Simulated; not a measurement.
Two isomers of CH5F2NOSi: A = `N[C@@H](F)[Si@@H](O)F`, B = `N[SiH](F)OCF`.

Gas-phase electronic energies from the program, PBE0-D4/def2-TZVP geometries. CCSD(T)/CBS is the MP2 limit (def2-TZVPP, def2-QZVPP) plus CCSD(T) − MP2 in def2-TZVPP, frozen cores. Functionals use def2-TZVPP. B3LYP here is the variant with VWN-RPA as its local correlation; programs differ in this. One conformer a species, not always the lowest.

**Question.** Which isomer does CCSD(T)/CBS put lower? Give the gap. (Estimate.)

**Answer.** The program gave: B, by 17.4 kcal/mol.

**Question.** Give E(B) − E(A) in kcal/mol with PBE0-D4, MP2/def2-TZVPP, CCSD(T)/def2-TZVPP, r2SCAN-D4, B2PLYP, HF/def2-TZVPP, B3LYP-D4. (Best estimate.)

**Answer.** The program gave: PBE0-D4 -15.9, MP2/def2-TZVPP -17.8, CCSD(T)/def2-TZVPP -17.9, r2SCAN-D4 -16.7, B2PLYP -17.7, HF/def2-TZVPP -22.9, B3LYP-D4 -16.8. None reverses the order clearly.

Largest T1 diagnostic: 0.012.

From PBE to PBE0 (25 % exact exchange), in def2-TZVPP and without D4, E(B) − E(A) moves by −2.1 kcal/mol. In def2-TZVPP, CCSD(T) changes the Hartree–Fock value by +5.0 kcal/mol (the triples alone add +0.7 kcal/mol) and MP2 changes it by +5.1 kcal/mol.

Wall times of runs on species here (11 atoms): PBE0-D4/def2-TZVPP single point (2 runs), 3.2 to 3.3 s each; CCSD(T)/def2-TZVPP single point (2 runs), 4.9 to 5.3 min each. They ran on 4 threads of Arm Neoverse V1 or Arm Neoverse V2. The hosts were shared with other jobs. The program was a development build.
